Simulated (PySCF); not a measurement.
Molecule: `[SiH3]C(C[SiH3])[SiH3]`, C$_{2}$H$_{12}$Si$_{3}$.

Bonds (- single, = double, # triple, : aromatic): Si1-C2, C2-C3, C3-Si4, C3-Si5. Si1 carries H6, H7, H8; C2 carries H9, H10; C3 carries H11; Si4 carries H12, H13, H14; Si5 carries H15, H16, H17.

Frames of a GFN2-xTB Langevin trajectory at 600 K; GIAO PBE0/pcSseg-1 shieldings in PySCF 2.14, gas phase, non-relativistic; equivalent atoms averaged within each frame.

References, each an isolated molecule treated in the same way: $^{29}$Si (349.16 ppm), $^{13}$C (186.93 ppm), $^{1}$H (31.72 ppm) vs TMS. The references are static minima.

Task: How do the shifts (ppm) fluctuate along the trajectory?

Result: 
```csv
time (fs),Si1,Si4/Si5,C2,C3,H6/H7/H8,H12/H13/H14/H15/H16/H17,H9/H10,H11
optimised geometry,-71.2,-64.5,9.9,-0.6,3.94,3.96,0.99,0.24
250,-66.3,-67.0,24.1,11.0,4.85,4.04,3.49,2.44
425,-49.7,-56.8,22.3,-8.9,4.58,4.12,0.34,-0.33
625,-69.4,-67.7,31.6,8.5,4.35,4.43,4.60,1.63
800,-73.5,-56.3,3.2,4.6,4.44,4.16,0.75,2.21
1000,-83.0,-57.8,12.3,5.3,4.20,4.38,1.07,0.06
mean of frames,-68.4,-61.1,18.7,4.1,4.48,4.23,2.05,1.20
standard deviation,12.2,5.7,11.1,7.7,0.25,0.17,1.88,1.26
```

5 frames give an uncertainty of the mean of about the standard deviation over 2.2 at best, since frames this close in time may not be independent; classical motion lacks zero-point vibration, and the reference would need the same averaging.

Cost: 6 timed runs behind this (PBE0/pcSseg-1 NMR shielding; inputs of 17 atoms) took 17 to 26 s of wall time each (median 18 s), on one thread of Arm Neoverse V1. The hosts were shared with other jobs.
